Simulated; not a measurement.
Results of a calculation; reference values are marked as such.
The dysprosium ion Dy9+, configuration [Kr] 4d10 4f8 5s2 5p1 (the NIST ground configuration).

Level of theory: Dirac Kohn-Sham, relativistic LDA (MacDonald-Vosko exchange, VWN5 correlation), spin-unpolarised, spherical densities, finite nucleus; open shells fill j = l - 1/2 first; Fermi nuclear charge, rms radius 5.2218 fm (a radial shooting solver on a logarithmic mesh with Libxc functionals).

Energy parts (eV):
| part | energy |
|---|---|
| total | -329670.74 |
| kinetic | 360385.42 |
| electron-nucleus | -804106.65 |
| Hartree | 120304.52 |
| exchange-correlation | -6254.03 |

Orbitals (lengths in bohr, moments of r in powers of bohr; r(90%) holds 90 % of the orbital's charge):
orbital  occ.  eigenvalue (eV)      <r>  r(90%)       <r^4>  <1/r>  small-component weight
1s1/2       2        -53390.99  0.02121  0.0384   1.008e-06  74.23                6.03e-02
2s1/2       2        -9022.987  0.08954   0.139   0.0001574  17.79                1.34e-02
2p1/2       2        -8599.155  0.07459   0.123  0.00009657  17.78                1.35e-02
2p3/2       4        -7808.055  0.08161   0.132   0.0001289  15.58                1.24e-02
3s1/2       2        -2124.583   0.2349   0.345    0.006034  6.503                4.29e-03
3p1/2       2        -1937.698   0.2243   0.337    0.005433  6.424                4.23e-03
3p3/2       4        -1773.268   0.2376   0.356    0.006741  5.864                3.94e-03
3d3/2       4        -1449.093   0.2099   0.327    0.004789  5.751                3.83e-03
3d5/2       6        -1412.981   0.2140   0.333    0.005120  5.613                3.75e-03
4s1/2       2        -537.2247   0.5297   0.761      0.1458  2.732                1.38e-03
4p1/2       2        -463.0835   0.5391   0.785      0.1633  2.628                1.31e-03
4p3/2       4        -425.7927   0.5690   0.827      0.2019  2.436                1.20e-03
4d3/2       4        -302.6559   0.5967   0.895      0.2724  2.227                1.04e-03
4d5/2       6        -295.7835   0.6070   0.910      0.2910  2.180                1.01e-03
5s1/2       2        -178.5813    1.172    1.65       3.265  1.153                3.70e-04
5p1/2       1        -154.6124    1.250    1.77       4.280  1.071                3.29e-04
5p3/2       0        -147.2180    1.306    1.85       5.078  1.014                3.07e-04
4f5/2       6        -146.3290   0.7087    1.15      0.7539  1.755                6.83e-04
4f7/2       2        -145.2333   0.7149    1.16      0.7788  1.739                6.73e-04

The highest occupied level is 4f7/2 at -145.23 eV. The configuration is held as typed, so some empty levels lie below it. For comparison, the ionisation energy in NIST's Atomic Spectra Database is 170 eV (theoretical). In exact Kohn-Sham theory the highest level is minus the ionisation energy, but local and semilocal functionals leave it too shallow, through self-interaction and a potential that decays too fast; potentials with the right tail come closer. The density falls to 0.001 e/bohr^3 at r = 2.43 bohr. Summed over all electrons, <r^2> = 17.80 bohr^2, which gives a Langevin (diamagnetic) susceptibility term of -14.1 x 10^-6 cm^3/mol.

Beside tabulated values, note that spin-unpolarised runs miss the spin-polarisation part of the exchange energy of open shells.

Time and hardware: the run behind this needed 0.13 s (wall time) on one thread (processor not recorded).
